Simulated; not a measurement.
Coulomb parameter of the 6d shell of the rutherfordium ion Rf+ in the model configuration [Rn] 5f14 6d2 7s1, as a second difference U = [E(n + 1) + E(n - 1) - 2 E(n)] / (1)^2 with all orbitals relaxed. "Bare": the charge of the atom changes with n. "Screened": the 7s shell takes up the change at fixed total charge, which measures U(6d,6d) + U(7s,7s) - 2 U(6d,7s). All-electron calculation, Dirac Kohn-Sham, LDA (Slater exchange, Perdew-Wang correlation), spin-unpolarised, spherical densities, point nucleus; open shells are shared between the two j in proportion to 2j + 1. Program: a radial shooting solver on a logarithmic mesh with Libxc functionals. Estimate both.

Answer. U(bare) = 7.743 eV, U(screened by 7s) = 0.223 eV.

Time and hardware: 5 timed runs behind this needed 0.3 to 0.33 s of wall time each (median 0.31 s), on one thread (processor not recorded).
